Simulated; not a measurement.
Reactions of CH$_{7}$GaSSi, SMILES `[CH3][GaH][SiH2]S`.

Computed with an electronic-structure code on PBE0-D4/def2-TZVP structures; ΔE is electronic, products minus reactants. CCSD(T)/CBS adds triple-zeta CCSD(T) − MP2 to the extrapolated MP2 energy (def2 sets, frozen cores). This one scheme is used for every species. DFT in def2-TZVPP. Elements past krypton have def2 core potentials. For Ga, Te outer-core shells are correlated without core-valence functions, which leaves a few kJ/mol of doubt a bond. Scalar relativity is left out up to krypton. One conformer a species, not always the lowest. Close contacts that the SMILES don't draw, and that count in the energies: S···Ga 2.84 Å in `[CH3][GaH][SiH2]S`; O···Ga 2.20 Å in `[CH3][GaH][O]CO`.

```csv
reaction,ωB97M-V (kcal/mol),CCSD(T)/CBS(def2) (kcal/mol)
`[CH3][GaH][SiH2]S` + `N[SiH](N)O` → `CO[SiH](N)N` + `S[SiH2][GaH2]`,20.6,22.5
`[CH3][GaH][SiH2]S` + `COB(O)Cl` → `COB(Cl)OC` + `S[SiH2][GaH2]`,19.8,21.3
`[CH3][GaH][SiH2]S` + `O[SiH2][SiH3]` → `[SiH3][SiH2]O[SiH2]S` + `[CH3][GaH2]`,-25.6,-24.5
`[CH3][GaH][SiH2]S` + H₂Te → `S[SiH2][TeH]` + `[CH3][GaH2]`,-10.8,-11.0
`[CH3][GaH][SiH2]S` + CH₃NH₂ → `C[NH][GaH][CH3]` + `[SiH3]S`,-9.5,-10.5
`[CH3][GaH][SiH2]S` + NH₃ → `N[SiH2]S` + `[CH3][GaH2]`,-9.8,-8.1
`[CH3][GaH][SiH2]S` + `OCO` → `[CH3][GaH][O]CO` + `[SiH3]S`,-15.9,-15.7
`[CH3][GaH][SiH2]S` + H₂S → `[CH3][GaH][SH]` + `[SiH3]S`,-22.1,-22.1
```

Largest T1 diagnostic: 0.013, for `C[NH][GaH][CH3]`.

Wall-clock times of runs on species here (3 to 13 atoms): PBE0-D4/def2-TZVPP single point (20 runs), 0.25 to 15 s each on 2 to 4 threads, plus one NVIDIA H100 GPU for one of the runs; PBE0-D4/def2-TZVP vibrational analysis (15 runs), 1.5 s to 3.7 min each on 2 to 4 threads. They ran on various AMD EPYC and Arm Neoverse processors (where recorded). Some hosts and some GPUs were shared, so the times are rough. The program was a development build.
